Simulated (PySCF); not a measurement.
Mean harmonic wavenumber (cm⁻¹) of eight boron compounds: PBE-D3(BJ) beside B3LYP-D3(BJ), computed with PySCF for isolated molecules in the bases named; differences from unrounded values. The eight are the first of their class met in an unordered collection, after screening for sound electronic states; none was chosen by its value. Each level has its own optimised geometry.

```tsv
molecule	basis	B3LYP-D3(BJ)	PBE-D3(BJ)	difference
C₄H₅BFN, SMILES N#C[C@H]1CCB1F	def2-SVP	1269	…	…
C4H7BF2, SMILES CB(F)/C=C(/C)F	def2-SVP	1293	1259	-34
C4H6BFO, SMILES C1C(B(F)CC1)=O	def2-SVP	1311	1274	-37
As₂BH₅, SMILES [AsH2]B[AsH2]	def2-SVP	1068	1039	-29
C₂H₅BFN, SMILES C=CB(N)F	def2-SVP	1394	…	…
B(F)(Me)(NHMe) (C₂H₇BFN), SMILES CNB(C)F	def2-SVP	1445	…	…
B(H)(SMe)2 (C₂H₇BS₂), SMILES CSBSC	def2-SVP	1324	1289	-35
B(Me)2(vinyl) (C4H9B), SMILES C=CB(C)C	def2-SVP	1448	1410	-38
```

### Question
What belongs in the gaps? (An estimate is asked for; the answer gives what the named calculation found.)

### Answer

- C₄H₅BFN, SMILES N#C[C@H]1CCB1F, PBE-D3(BJ): 1235
- C₄H₅BFN, SMILES N#C[C@H]1CCB1F, difference: -34
- B(F)(Me)(NHMe) (C₂H₇BFN), SMILES CNB(C)F, PBE-D3(BJ): 1409
- B(F)(Me)(NHMe) (C₂H₇BFN), SMILES CNB(C)F, difference: -36
- C₂H₅BFN, SMILES C=CB(N)F, PBE-D3(BJ): 1358
- C₂H₅BFN, SMILES C=CB(N)F, difference: -36

PBE-D3(BJ) lies below B3LYP-D3(BJ) in 8 and above it in 0 of the eight; the mean signed difference is -35 and the largest -38 cm⁻¹.
